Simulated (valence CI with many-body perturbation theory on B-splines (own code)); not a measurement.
**Energy levels of Rg VIII**

Level of theory: configuration interaction combined with many-body perturbation theory (CI+MBPT): four valence electrons over a frozen Dirac-Fock core [Rn] 5f14, a basis of 9 s, 9 p, 10 d, 8 f, 5 g, 3 h, 1 i functions for each j, with the one-electron correlation potential Σ1, the two-electron term Σ2, the three-electron term Σ3, Breit, model QED; selected CI, second order for the rest, scaled by the run's own slope (own B-spline code, finite nucleus).

No measured levels were compared; by estimate terms of the open shell hold to 2 to 4 % of their energy, and close levels can change places; different configurations can be misplaced against each other by 1,000 to 8,000 cm⁻¹. Core correlation moves these levels by up to 15000 cm⁻¹, and in measured spectra 5 to 20 % of such shifts remained as error; rates that hang on mixing are uncertain with them. The start configuration was taken from a lighter ion of the sequence.

Levels 1 to 45 of 63, with energies above the lowest level, (6d3/2^4) J=0. "Leading %" is the weight of the configuration and term that name the level; weights of strongly mixed levels are sums over their largest components and can fall short. In the jj column 3d3/2^4 stands for four electrons in 3d with j = 3/2. Lifetimes count E1, E2, E3, M1 and M2 decay at the calculated energies, and are blank where another channel may lead or the interval is too uncertain; long ones can be off by a factor of two.

```csv
No.,Configuration,Term,J,E (cm⁻¹),Leading %,Lifetime,g,Second component,Leading jj
1,6d4,3P,0,0.0,56,,,33 % 6d4 5D,6d3/2^4 (95 %)
2,6d4,5D,1,24000,64,2.58 ms,1.500,35 % 6d4 3P,6d3/2^3 6d5/2 (96 %)
3,6d4,5D,2,34816,54,30.2 ms,1.296,13 % 6d4 3F,6d3/2^3 6d5/2 (79 %)
4,6d4,3F,4,36281,30,,1.103,22 % 6d4 3H,6d3/2^3 6d5/2 (95 %)
5,6d4,5D,3,38938,34,635 ms,1.203,26 % 6d4 3F,6d3/2^3 6d5/2 (83 %)
6,6d4,5D,0,56944,62,730 μs,,19 % 6d4 3P,6d3/2^2 6d5/2^2 (92 %)
7,6d4,5D,2,58644,35,1.23 ms,1.140,26 % 6d4 3F,6d3/2^2 6d5/2^2 (83 %)
8,6d4,3H,4,59914,40,2.46 ms,1.155,40 % 6d4 5D,6d3/2^2 6d5/2^2 (93 %)
9,6d4,5D,3,61258,43,2.23 ms,1.117,41 % 6d4 3G,6d3/2^2 6d5/2^2 (82 %)
10,6d4,3H,5,65970,69,4.11 ms,1.084,30 % 6d4 3G,6d3/2^2 6d5/2^2 (99 %)
11,6d4,3P,1,66026,46,1.94 ms,1.181,30 % 6d4 3D,6d3/2^2 6d5/2^2 (86 %)
12,6d4,3H,6,69405,52,1.70 s,1.088,47 % 6d4 1I,6d3/2^2 6d5/2^2 (98 %)
13,6d4,3D,2,71511,36,6.71 ms,1.149,32 % 6d4 3P,6d3/2^2 6d5/2^2 (88 %)
14,6d4,3F,3,72255,44,2.84 ms,1.114,28 % 6d4 3D,6d3/2^2 6d5/2^2 (90 %)
15,6d4,3G,4,72940,58,8.98 ms,1.033,35 % 6d4 1G,6d3/2^2 6d5/2^2 (95 %)
16,6d4,3F,2,82309,46,1.14 ms,0.996,27 % 6d4 3P,6d3/2^2 6d5/2^2 (83 %)
17,6d4,3F,4,86196,56,2.16 ms,1.234,22 % 6d4 5D,6d3/2^2 6d5/2^2 (67 %)
18,6d3.7s,5F,1,94017,56,1.40 ms,0.352,24 % 6d3.7s 3D,6d3/2^3 7s (69 %)
19,6d4,3F,3,94066,44,735 μs,1.154,21 % 6d4 5D,6d3/2 6d5/2^3 (91 %)
20,6d4,3P,2,94356,38,2.99 ms,1.222,24 % 6d4 1D,6d3/2^2 6d5/2^2 (64 %)
21,6d4,1G,4,95483,34,1.00 ms,1.116,24 % 6d4 3F,6d3/2 6d5/2^3 (66 %)
22,6d4,3D,1,99080,56,660 μs,0.742,15 % 6d4 3P,6d3/2 6d5/2^3 (72 %)
23,6d4,3G,5,99374,67,1.61 ms,1.149,30 % 6d4 3H,6d3/2 6d5/2^3 (96 %)
24,6d4,1I,6,101460,52,1.70 ms,1.078,47 % 6d4 3H,6d3/2 6d5/2^3 (97 %)
25,6d4,3P,0,101850,53,1.13 ms,,39 % 6d4 1S,6d3/2 6d5/2^3 (53 %)
26,6d3.7s,5F,2,102080,42,886 μs,1.104,17 % 6d3.7s 3D,6d3/2^3 7s (62 %)
27,6d4,3F,2,105030,54,854 μs,1.010,31 % 6d4 3P,6d3/2 6d5/2^3 (74 %)
28,6d4,1F,3,107340,40,1.24 ms,1.090,32 % 6d4 3D,6d3/2 6d5/2^3 (91 %)
29,6d4,3P,1,117490,80,912 μs,1.461,8 % 6d3.7s 3P,6d3/2 6d5/2^3 (85 %)
30,6d4,3F,3,118980,66,1.28 ms,1.075,20 % 6d4 1F,6d3/2 6d5/2^3 (92 %)
31,6d4,1S,0,119980,66,2.00 ms,,27 % 6d4 3P,6d3/2^2 6d5/2^2 (48 %)
32,6d4,1G,4,120280,62,955 μs,1.051,20 % 6d4 3F,6d3/2 6d5/2^3 (84 %)
33,6d3.7s,5F,3,120650,79,700 μs,1.228,8 % 6d3.7s 3D,6d3/2^2 6d5/2 7s (88 %)
34,6d4,1D,2,122480,56,1.06 ms,1.117,24 % 6d4 3P,6d3/2 6d5/2^3 (59 %)
35,6d3.7s,5F,2,124160,36,511 μs,1.317,26 % 6d3.7s 5P,6d3/2^2 6d5/2 7s (81 %)
36,6d3.7s,5P,1,128570,55,543 μs,1.914,26 % 6d3.7s 3P,6d3/2^2 6d5/2 7s (88 %)
37,6d3.7s,5F,4,129620,50,771 μs,1.198,29 % 6d3.7s 3G,6d3/2^2 6d5/2 7s (77 %)
38,6d3.7s,3G,5,133390,42,575 μs,1.201,27 % 6d3.7s 5F,6d3/2^2 6d5/2 7s (87 %)
39,6d4,3F,4,134430,46,520 μs,1.163,21 % 6d4 1G,6d5/2^4 (86 %)
40,6d3.7s,3F,2,135760,55,286 μs,1.039,21 % 6d3.7s 5P,6d3/2^2 6d5/2 7s (84 %)
41,6d3.7s,3G,3,139390,56,476 μs,0.915,28 % 6d3.7s 3F,6d3/2^2 6d5/2 7s (89 %)
42,6d3.7s,3H,4,140460,48,498 μs,0.961,20 % 6d3.7s 1G,6d3/2^2 6d5/2 7s (86 %)
43,6d3.7s,1P,1,141610,32,317 μs,1.066,21 % 6d3.7s 3P,6d3/2^2 6d5/2 7s (74 %)
44,6d3.7s,3P,0,143830,89,406 μs,,5 % 6d4 3P,6d3/2^2 6d5/2 7s (83 %)
45,6d4,1D,2,144230,46,513 μs,1.034,19 % 6d4 3D,6d5/2^4 (62 %)
```

Where two levels of one J and parity lie close, their mixing, g and order are uncertain.

The ionisation energy to 6d3 4F_3/2 of the next ion comes out as 101.55 eV. All 63 levels together are meant to be complete up to 186730 cm⁻¹.

Run time: the calculation behind this took 5.4 min of wall time on one thread of Intel Xeon at 2.3 GHz. The host was shared with other jobs, which can slow a run.
